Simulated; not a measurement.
Several settings on one geometry of `c1coc(-c2ccc(-c3ccc(-c4ccc(-c5ccc(-c6ccc(-c7ccc(-c8ccco8)o7)o6)o5)o4)o3)o2)c1` (that of the charge 0 singlet, PBE-D4/def2-SVP). The program on 2 threads of AMD EPYC 7R13 on a shared host and a share (18 GiB) of an NVIDIA H100 80GB HBM3; times are rough.

```xyz
58

C   -10.518    3.118   -0.147
C   -11.670    2.364   -0.160
O   -11.371    1.034   -0.154
C   -10.006    0.927   -0.135
C    -9.455   -0.399   -0.126
C   -10.030   -1.663   -0.131
C    -8.954   -2.592   -0.115
C    -7.784   -1.840   -0.100
C    -6.398   -2.209   -0.081
C    -5.759   -3.446   -0.069
C    -4.364   -3.179   -0.051
C    -4.230   -1.795   -0.052
C    -3.093   -0.927   -0.038
C    -2.955    0.457   -0.040
C    -1.559    0.721   -0.021
C    -0.924   -0.516   -0.011
C     0.450   -0.914    0.009
C     1.069   -2.160    0.019
C     2.467   -1.913    0.037
C     2.622   -0.531    0.037
C     3.778    0.312    0.050
C     3.957    1.691    0.050
C     5.361    1.915    0.068
C     5.959    0.660    0.078
C     7.320    0.219    0.097
C     7.900   -1.044    0.107
C     9.307   -0.839    0.125
C     9.504    0.536    0.125
C    10.684    1.351    0.139
C    10.892    2.722    0.139
C    12.310    2.908    0.155
C    12.864    1.648    0.167
O    11.887    0.696    0.157
O     8.296    1.182    0.108
O     4.997   -0.315    0.067
O     1.395    0.079    0.019
O    -1.858   -1.520   -0.021
O    -5.466   -1.206   -0.070
O    -8.092   -0.505   -0.107
C    -9.431    2.188   -0.129
H   -10.457    4.211   -0.148
H   -12.735    2.613   -0.175
H   -11.103   -1.878   -0.146
H    -9.019   -3.685   -0.114
H    -6.249   -4.425   -0.073
H    -3.542   -3.902   -0.039
H    -3.778    1.178   -0.053
H    -1.059    1.695   -0.016
H     0.555   -3.126    0.015
H     3.281   -2.645    0.049
H     3.157    2.439    0.038
H     5.889    2.874    0.073
H     7.358   -1.995    0.102
H    10.098   -1.596    0.138
H    10.111    3.489    0.127
H    12.856    3.858    0.160
H    13.892    1.274    0.182
H    -8.358    2.403   -0.115
```

Totals from different functionals, basis sets or treatments of relativity can't be compared as stabilities.

Correlated methods freeze no core orbitals.

Scalar relativity in a set contracted without it gives distorted totals.

The spins typed aren't always the lowest for that charge.

Question: Give the basis size and estimate the energy, ⟨S²⟩ and time of these runs.

```json
{"run": "1", "method": "RHF, ccsd/STO-3G", "charge": "0", "state": "singlet", "further keys": "electrons: all; scf: {lower_state_search: full}"}
{"run": "2", "method": "UKS ωPBEh/6-31G", "charge": "-1", "state": "doublet", "further keys": "pseudopotentials: {relativity: scalar}; scf: {omitted_lower_state_checks: [starts]}"}
{"run": "3", "method": "RKS SVWN5/cc-pVDZ", "charge": "0", "state": "singlet", "further keys": "fitting: {mean_field: def2-universal-jkfit}; forces asked"}
```

Answer: 
| run | functions | energy (Eh) | ⟨S²⟩ | wall time |
| --- | --- | --- | --- | --- |
| 1 | 218 | -1800.7267 | – | 44 s |
| 2 | 396 | -1830.3377 | 0.76 | 15 s |
| 3 | 650 | -1816.7063 | – | 6.5 s |

The highest occupied level of an anion often lies above zero with these methods, and sets without diffuse functions describe the outer electron poorly. At RHF, ccsd/STO-3G the restricted singlet (for correlated methods, its reference) is unstable: a solution with broken spin symmetry lies lower.
